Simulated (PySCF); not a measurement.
Input file for PySCF: U-B3LYP/LANL2DZ on GaH5O2 (SMILES O.[OH][GaH2]), a point of a bond scan (R = 1.153 Å).

```python
from pyscf import gto, scf, dft, mp
from pyscf.data.elements import chemcore

mol = gto.M(
    atom='''
    Ga    0.46839336   -0.26021024   -0.16401575
    H     0.85843321   -1.55716171    0.62068710
    H     1.42237083    0.76880430   -0.85816890
    O    -1.26454899   -0.20658085   -0.81973923
    H    -1.82493699   -1.21352846   -0.77816575
    O    -0.44062118    1.07213284    1.32455081
    H    -1.26636620    0.98198028    0.80445712
    H    -0.16173175    1.99418262    1.26411498
    ''',
    basis='lanl2dz',
    ecp={'Ga': 'lanl2dz'},
    charge=0, spin=0, verbose=3, max_memory=1800)
mf = dft.UKS(mol, xc='b3lyp')
mf.conv_tol = 1e-8
mf.max_cycle = 100
mf.init_guess_breaksym = True
mf.kernel()
if not mf.converged:
    mf = mf.newton().run(mf.mo_coeff, mf.mo_occ)
for _ in range(4):
    mo, _, stable, _ = mf.stability(return_status=True)
    if stable:
        break
    mf.kernel(mf.make_rdm1(mo, mf.mo_occ))
```

Program output:

```
converged SCF energy = -155.528013455133  <S^2> = 1.4793855e-10  2S+1 = 1
<class 'pyscf.dft.uks.UKS'> wavefunction is stable in the internal stability analysis
```

Self-consistency was reached.

Cost: very roughly 40 core-seconds.
